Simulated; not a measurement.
Program: an electronic-structure code. Geometries: PBE0-D4/def2-TZVP. ΔE: electronic, gas phase. CBS: MP2 limit from def2 TZ/QZ plus the TZ coupled-cluster correction, frozen cores. DFT in def2-TZVPP. For Se outer-core shells are correlated without core-valence functions, which leaves a few kJ/mol of doubt a bond. Scalar relativity is left out up to krypton. One conformer a species, not always the lowest.

Reaction (redistribution): `N[SiH2][Se][SiH3]` + `FC[SiH3]` → `[SiH3]C[Se][SiH3]` + `N[SiH2]F`

Question: Is it downhill or uphill in electronic energy at CCSD(T)/CBS, and by how much? (An estimate is asked.)

Answer: the program gave: Downhill: ΔE = -147.7 kJ/mol.

Question: What do these levels give: ωB97M-V, B2PLYP, r2SCAN, SCS-MP2/def2-TZVPP, CCSD(T)/def2-TZVPP, HF/def2-QZVPP? (Estimate.)

Answer: Computed: ωB97M-V -139.7, B2PLYP -144.8, r2SCAN -135.1, SCS-MP2/def2-TZVPP -154.2, CCSD(T)/def2-TZVPP -148.4, HF/def2-QZVPP -144.5 kJ/mol.

Largest T1 diagnostic among the species: 0.011.

From PBE to PBE0 (25 % exact exchange), in def2-TZVPP and without D4, ΔE moves by −4.8 kJ/mol. In def2-TZVPP, CCSD(T) changes the Hartree–Fock value by −6.3 kJ/mol (the triples alone add +0.2 kJ/mol) and MP2 changes it by −15.2 kJ/mol.

Wall-clock times of runs on species here (7 to 12 atoms): PBE0-D4/def2-TZVPP single point (4 runs), 1.7 to 4.4 s each; CCSD(T)/def2-TZVPP single point (4 runs), 21 s to 3.4 min each. They ran on 2 to 4 threads of various AMD EPYC and Arm Neoverse processors (where recorded). Some hosts were shared with other jobs. The program was a development build.
